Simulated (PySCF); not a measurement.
From a computed spectrum to the compound

A species of 11 atoms with charge 2 has these harmonic modes (PBE0, small Gaussian bases with core potentials, PySCF 2.14.0):

```csv
cm⁻¹,km/mol,symmetry
277,1.3,e1
277,1.3,e1
331,2.8,a1
572,0.0,e2
572,0.0,e2
844,0.0,e2
844,0.0,e2
874,124.4,a1
896,6.7,e1
896,6.7,e1
960,0.0,e2
960,0.0,e2
1034,19.0,e1
1034,19.0,e1
1081,0.0,e2
1081,0.0,e2
1151,5.6,a1
1272,0.0,a2
1426,0.0,e2
1426,0.0,e2
1471,24.3,e1
1471,24.3,e1
3213,0.0,e2
3213,0.0,e2
3222,91.5,e1
3222,91.5,e1
3233,11.4,a1
```

**Question.** Which species is it, and in which structure?

**Answer.** [Tb(Cp)]2+ (singlet in the valence; each metal's 4f electrons, 8 of them, lie in its core potential, out of spins and levels):
```xyz
11

Tb    0.0000    0.0000   -0.6422
C     1.2105    0.0000    1.5658
C     0.3741    1.1513    1.5658
C    -0.9793    0.7115    1.5658
C    -0.9793   -0.7115    1.5658
C     0.3741   -1.1513    1.5658
H     2.3051    0.0000    1.6111
H     0.7123    2.1923    1.6111
H    -1.8649    1.3549    1.6111
H    -1.8649   -1.3549    1.6111
H     0.7123   -2.1923    1.6111
```
Ideal gas at 298.15 K and 1 bar: S = 322.8 J/(mol K), Cp = 86.9 J/(mol K), H − H(0 K) = 15.7 kJ/mol (rigid rotor, harmonic modes, spin degeneracy alone, that of the 4f electrons in the core included). An lcecp potential fixes the number of 4f electrons, so in runs with it no electron can move into or out of that shell.
 Other answers can fit too; this one was computed.

Timing: the PySCF run behind this (11 atoms in its input) needed 71 s of wall time on 2 threads of Arm Neoverse V2. The host was shared with other jobs, which can slow a run.
